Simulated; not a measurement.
A set of 12 reactions (redistribution), with CCSD(T)/CBS values in kJ/mol:

```json
{"reaction": "`C=C[NH][InH2]` + `N[SiH2]N[SiH2]Cl` → `N[SiH2][NH][InH2]` + `C=CN[SiH2]Cl`", "ΔE": "-20.5"}
{"reaction": "`ClC[SiH]1O[SiH2]1` + `[AlH2][SiH3]` → `[SiH3][SiH]1O[SiH2]1` + `[AlH2][CH2]Cl`", "ΔE": "2.9"}
{"reaction": "`[OH][Ga]([OH])[SeH]` + `[CH3][In]([Cl])[Cl]` → `[CH3][In]([Cl])[SeH]` + `[OH][Ga]([OH])[Cl]`", "ΔE": "-7.9"}
{"reaction": "`B[SiH2]N[SiH2]F` + `BC(F)C[SiH3]` → `B[SiH2]C(B)F` + `F[SiH2]NC[SiH3]`", "ΔE": "107.8"}
{"reaction": "`CBC1[SiH2][SiH2]1` + `F[CH2][GeH3]` → `CBCF` + `[GeH3][CH]1[SiH2][SiH2]1`", "ΔE": "13.4"}
{"reaction": "`N[C@H]1O[Si@@H]1[SiH3]` + `C=C[SiH](F)F` → `NC1O[SiH2]1` + `F[SiH](F)/C=C\\[SiH3]`", "ΔE": "13.6"}
{"reaction": "`CS[SiH2]I` + `O[BH][GeH3]` → `CS[SiH2]BO` + `[GeH3][I]`", "ΔE": "27.6"}
{"reaction": "`N[SiH](O)[Si](N)(Cl)Cl` + `N[SiH](O)Cl` → `N[SiH](Cl)Cl` + `N[Si@H](Cl)O[Si@@H](N)O`", "ΔE": "-142.3"}
{"reaction": "`C[O][SnH]([SH])[Cl]` + `CO[SiH](N)[SiH3]` → `C[O][SnH]([Cl])[O]C` + `N[SiH]([SiH3])S`", "ΔE": "79.1"}
{"reaction": "`CBC1[SiH2][SiH2]1` + `C[SiH](O)S` → `CB[SiH](O)S` + `CC1[SiH2][SiH2]1`", "ΔE": "150.7"}
{"reaction": "`C[S][AlH][OH]` + `BC(F)BC` → `[BH2][AlH][S]C` + `CBC(O)F`", "ΔE": "250.0"}
{"reaction": "`[SiH3]BS[SiH3]` + `CC1(F)BO1` → `FC1([SiH3])BO1` + `CSB[SiH3]`", "ΔE": "91.9"}
```

Calculated with an electronic-structure code (gas phase, PBE0-D4/def2-TZVP geometries, no zero-point term in ΔE). CCSD(T)/CBS is the MP2 limit (def2-TZVPP, def2-QZVPP) plus CCSD(T) − MP2 in def2-TZVPP, frozen cores. This one scheme is used for every species. Functionals use def2-TZVPP. def2 core potentials past Kr. For Ga, Ge, I, In, Se, Sn outer-core shells are correlated without core-valence functions, which leaves a few kJ/mol of doubt a bond. Scalar relativity is left out up to krypton. Each species was taken in one conformer, which may not be the lowest. Close contacts that the SMILES don't draw, and that count in the energies: In···N 2.39 Å in `N[SiH2][NH][InH2]`; F···B 1.87 Å in `B[SiH2]C(B)F`; S···B 2.13 Å in `CB[SiH](O)S`.

(1) Give the mean, mean absolute and largest difference (level minus CCSD(T)/CBS, kJ/mol) for: PBE0-D4, ωB97X-V, B2PLYP, r2SCAN, PBE0, HF/def2-TZVPP, MP2/def2-TZVPP, SCS-MP2/def2-TZVPP, CCSD(T)/def2-TZVPP, HF/def2-QZVPP, MP2/def2-QZVPP, SCS-MP2/def2-QZVPP, MP2/CBS(def2), CCSD/CBS(def2). (Estimate.)

The largest T1 diagnostic in the set is 0.016, for `C=C[NH][InH2]` (customary mark 0.02).

CCSD(T)/CBS is a level of theory with its own doubt, and the functionals carry their triple-zeta basis error, so these figures describe this set and don't rank the functionals.

Results:

(1) The calculation gave: 
| level | mean | mean absolute | largest |
| --- | --- | --- | --- |
| PBE0-D4 | -0.6 | 7.2 | 19.5 |
| ωB97X-V | -0.8 | 3.1 | -8.0 |
| B2PLYP | 0.1 | 2.7 | 9.5 |
| r2SCAN | -0.2 | 4.1 | -10.6 |
| PBE0 | -0.6 | 7.2 | 17.2 |
| HF/def2-TZVPP | 3.2 | 14.9 | 43.4 |
| MP2/def2-TZVPP | 0.9 | 3.2 | 10.8 |
| SCS-MP2/def2-TZVPP | -0.2 | 3.3 | -8.3 |
| CCSD(T)/def2-TZVPP | -0.6 | 2.1 | -5.6 |
| HF/def2-QZVPP | 3.2 | 15.2 | 44.7 |
| MP2/def2-QZVPP | 1.3 | 3.7 | 14.6 |
| SCS-MP2/def2-QZVPP | 0.1 | 3.5 | -9.0 |
| MP2/CBS(def2) | 1.6 | 4.0 | 16.4 |
| CCSD/CBS(def2) | 0.9 | 2.3 | 7.6 |

Wall times of runs on species here (5 to 14 atoms): PBE0-D4/def2-TZVPP single point (47 runs), 0.85 to 11 s each on 2 to 4 threads, plus one NVIDIA H100 GPU for 5 of the runs; CCSD(T)/def2-QZVPP single point, 3.9 s on one NVIDIA H100 GPU, with 2 threads; wB97X-V/def2-TZVPP single point (47 runs), 2.2 to 16 s each on 2 to 4 threads, plus one NVIDIA H100 GPU for 5 of the runs; PBE0-D4/def2-TZVP relaxation (47 runs), 5.5 s to 3.5 min each on 2 to 4 threads, plus one NVIDIA H100 GPU for 6 of the runs; CCSD(T)/def2-TZVPP single point (47 runs), 3.4 s to 13 min each on 2 to 4 threads, plus one NVIDIA H100 GPU for 7 of the runs; PBE0-D4/def2-TZVP vibrational analysis (32 runs), 13 s to 5.4 min each on 2 to 4 threads, plus one NVIDIA H100 GPU for one of the runs. They ran on various AMD EPYC, Arm Neoverse and Intel Xeon processors (where recorded). Some hosts and some GPUs were shared with other jobs. The program was a development build.
